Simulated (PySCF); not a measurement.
C4H9OSi (doublet state).
Z-matrix (Å and degrees, GFN2-xTB geometry), rows numbered from 1:
```
C 
O   1  1.3964
Si  2  1.6202  1  129.23
C   3  1.9205  2  122.21  1    94.47
C   4  1.4919  3   87.30  2   119.31
C   5  1.4897  4  105.34  3   -14.47
H   1  1.0922  2  110.74  3   -70.52
H   1  1.0921  2  110.72  3    50.11
H   1  1.0904  2  107.91  3   169.85
H   3  1.4637  2  112.51  1   -44.17
H   4  1.0910  3  121.03  2  -123.82
H   4  1.0953  3  114.38  2     5.88
H   5  1.0740  4  124.89  3   141.94
H   6  1.0900  3  119.35  2   112.21
H   6  1.0933  3  114.54  2   -16.21
```

The hyperfine couplings belong to this conformer and change with its torsions.

The species is `CO[SiH]1C[CH]C1` [radical].

Method: PySCF 2.14.0, UKS B3LYP, pcH-1 on C H O Si, non-relativistic, mean-field spin-orbit, GIAO. The structure is a single GFN2-xTB conformer in the gas phase; no vibrational or solvent corrections. A GFN2-xTB geometry isn't a minimum of the functional, and hyperfine couplings can be far from their values at a DFT geometry. The SCF solution wasn't tested for stability.

The Mulliken spin populations are largest on C5 (+0.98), C4 (-0.08) and C6 (-0.07). C5 is the only atom above +0.15. The angles at C5 add up to 355.2°, so it is nearly planar; its axial dipolar tensor and the negative coupling of its proton fit spin in a p orbital normal to that plane.

Task: How do the β-proton couplings of this frozen conformer go with θ, the angle between the C–H bond and the normal to the plane of the spin centre's three neighbours, both seen down the bond from centre to carbon?

Result: 
```
β H  on  centre  θ (°)  cos²θ   a (G)
H11  C4      C5     56   0.32  +20.76
H12  C4      C5      3   1.00  +54.40
H14  C6      C5     54   0.34  +21.45
H15  C6      C5      3   1.00  +54.03
```

Fitting the Heller–McConnell form a = ρ(B0 + B2 cos²θ), with Mulliken ρ = 0.98, gives B0 = 5.0 G and B2 = 50.3 G; with only two distinct angles the two parameters are fixed exactly. By this fit the coupling would be 54.3 G at θ = 0° and 4.9 G at 90°.

Couplings in gauss use g_iso = 2.0025.

The run took 66 s of wall time (with the writing of density and orbital grids) on an Arm Neoverse V1 with one thread, no GPU, shared host, and the process peaked at 0.88 GiB of memory.
